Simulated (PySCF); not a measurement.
Isomers of C4H10GeO3, from PySCF 2.14.0, PBE0-D3(BJ)/def2-SVP geometry optimisation, gas phase. One conformer each, no zero-point energy, no frequencies.

**Question.** Which isomer lies lower at this level?
A. `[CH3:1][CH:2]([CH3:3])[O:4][GeH2:5][C:6](=[O:7])[OH:8]` with C1–C2–O4–Ge5 -128°, C2–O4–Ge5–C6 66°, O4–Ge5–C6–O7 177°, Ge5–C6–O8–H 180°: A = 2285, B = 920.6, C = 714.2 MHz, dipole 1.50 D
B. `[GeH3:1][O:2][C@@H:3]1[CH2:4][CH2:5][O:6][CH2:7][O:8]1` with Ge1–O2–C3–C4 175°, O2–C3–C4–C5 -73°, C3–C4–C5–O6 -54°, C4–C5–O6–C7 59°, C5–O6–C7–O8 -61°: A = 3378, B = 772.9, C = 713.0 MHz, dipole 1.31 D

**Answer.** A. That is `CC(C)[O][GeH2][C](=O)O`, 16.7 kcal/mol below the other.

```
                SMILES                                           mapped SMILES       E (Eh)  relative (kcal/mol)  relative (kJ/mol)  dipole (D)
CC(C)[O][GeH2][C](=O)O  [CH3:1][CH:2]([CH3:3])[O:4][GeH2:5][C:6](=[O:7])[OH:8]  -2459.92022                  0.0                0.0        1.50
[GeH3][O][C@@H]1CCOCO1  [GeH3:1][O:2][C@@H:3]1[CH2:4][CH2:5][O:6][CH2:7][O:8]1  -2459.89362                 16.7               69.8        1.31
```

As drawn, the lower has a C=O bond, an O–H bond and a C(=O)–O unit, which the higher lacks.

Run times: of two timed runs behind this (PBE0-D3(BJ)/def2-SVP geometry optimisation; inputs of 18 atoms), the shorter took 5 min of wall time and the longer 8.6 min, on one thread of Arm Neoverse V2 (where recorded). Some hosts were shared with other jobs, which can slow a run.
